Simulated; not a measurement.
Reaction (formal exchange of groups at a C–C bond): `CC=C=C(C)F` + `Cl[SiH2][SnH3]` → `[CH3][SnH2][SiH2]Cl` + `C=C=C(C)F`

Calculated with an electronic-structure code (gas phase, PBE0-D4/def2-TZVP geometries, no zero-point term in ΔE). CCSD(T)/CBS adds triple-zeta CCSD(T) − MP2 to the extrapolated MP2 energy (def2 sets, frozen cores). DFT in def2-TZVPP. Elements past krypton have def2 core potentials. For Sn outer-core shells are correlated without core-valence functions, which leaves a few kJ/mol of doubt a bond. Each species was taken in one conformer, which may not be the lowest.

`CC=C=C(C)F`:

Cartesian coordinates in Å:
```
C 1.511 -1.387 -1.185
C 1.196 0.013 -0.764
C 0.045 0.418 -0.310
C -1.096 0.813 0.178
C -1.517 0.834 1.600
F -2.061 1.275 -0.654
H 1.818 -1.411 -2.235
H 2.346 -1.784 -0.600
H 0.651 -2.043 -1.058
H 2.002 0.742 -0.857
H -2.409 0.217 1.741
H -0.719 0.458 2.238
H -1.766 1.854 1.906
```

`Cl[SiH2][SnH3]`:

Z-matrix (Å, degrees):
```
Si
Sn 1 2.563
Cl 1 2.065 2 109.3
H 1 1.484 2 111.7 3 -118.9
H 1 1.484 2 111.7 3 118.9
H 2 1.708 1 110.2 3 179.5
H 2 1.705 1 110.0 3 -60.6
H 2 1.705 1 110.0 3 59.6
```

`[CH3][SnH2][SiH2]Cl`:

Cartesian coordinates in Å:
```
C -0.965 0.845 -1.421
Sn -0.285 -0.895 -0.374
Si 1.033 -0.164 1.704
Cl 2.369 1.310 1.130
H -1.445 0.551 -2.354
H -1.680 1.392 -0.807
H -0.115 1.490 -1.641
H 0.728 -1.827 -1.390
H -1.619 -1.865 0.087
H 0.157 0.426 2.748
H 1.822 -1.262 2.318
```

`C=C=C(C)F`:

Cartesian coordinates in Å:
```
C 0.898 0.182 -1.908
C 0.147 0.256 -0.851
C -0.583 0.306 0.227
C -0.344 -0.397 1.510
F -1.700 1.068 0.245
H 0.727 -0.569 -2.675
H 1.721 0.873 -2.070
H -0.241 0.327 2.324
H 0.563 -0.997 1.452
H -1.189 -1.049 1.747
```

| species | ωB97X-V energy (Eh) |
| --- | --- |
| `CC=C=C(C)F` | -294.54889 |
| `Cl[SiH2][SnH3]` | -966.91888 |
| `[CH3][SnH2][SiH2]Cl` | -1006.24524 |
| `C=C=C(C)F` | -255.22685 |

(1) Work out ΔE.

Largest T1 diagnostic among the species: 0.012.

## Answers

(1) ΔE = (-1006.24524) + (-255.22685) − (-294.54889) − (-966.91888) = -0.00432 Eh = -0.12 eV. CCSD(T)/CBS gives -0.21 eV.

In def2-TZVPP, CCSD(T) changes the Hartree–Fock value by −0.09 eV (the triples alone add −0.01 eV) and MP2 changes it by −0.12 eV.

Wall times of runs on species here (8 to 13 atoms): PBE0-D4/def2-TZVPP single point (4 runs), 2.9 to 3.8 s each on 2 to 4 threads; wB97X-V/def2-TZVPP single point (4 runs), 8 to 11 s each on 2 to 4 threads; PBE0-D4/def2-TZVP relaxation (4 runs), 28 to 50 s each on 2 to 4 threads; PBE0-D4/def2-TZVP vibrational analysis (2 runs), 2.3 to 2.9 min each on 2 threads; CCSD(T)/def2-TZVPP single point (4 runs), 1.8 to 4.9 min each on 2 to 4 threads. The processor was Arm Neoverse V1. The hosts were shared, and the program was a development build.
